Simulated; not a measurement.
Total energies of (Me2Ga-mu-Br)2 (C₄H₁₂Br₂Ga₂) from the program at B3LYP-D4/def2-TZVP, gas phase (1 Eh = 27.2114 eV = 2625.5 kJ/mol). The reference geometry is relaxed at r2SCAN-D4/def2-SVP.

```csv
state,geometry,energy (Eh)
charge 0 singlet,reference,-9158.10557
charge 1 doublet,reference,-9157.77390
free Ga atom (doublet),–,-1924.86111
free C atom (triplet),–,-37.85948
free Br atom (doublet),–,-2574.14096
free H atom (doublet),–,-0.50215
```

B3LYP takes the VWN-RPA correlation.

Problem. Work out the vertical ionisation energy to the doublet.

Solution. E(charge 1 doublet) − E(charge 0 singlet) = -9157.77390 − (-9158.10557) = 0.33167 Eh = 9.03 eV. For comparison, −ε of the highest occupied level is 7.36 eV at this level, 1.67 eV less.

Problem. What is the binding energy per atom against free atoms?

Solution. Atoms: 2 × (-1924.86111) + 4 × (-37.85948) + 2 × (-2574.14096) + 12 × (-0.50215) = -9155.46786 Eh. Binding: -9155.46786 − (-9158.10557) = 2.63771 Eh = 71.78 eV, or 3.59 eV for each of 20 atoms (no zero-point energy, no counterpoise term).

Of two timed runs behind this (B3LYP-D4/def2-TZVP single point; inputs of 20 atoms), the shorter took 27 s of wall time and the longer 45 s, on 4 threads of Arm Neoverse V2. The hosts were shared, so the times are rough. The program was a development build.
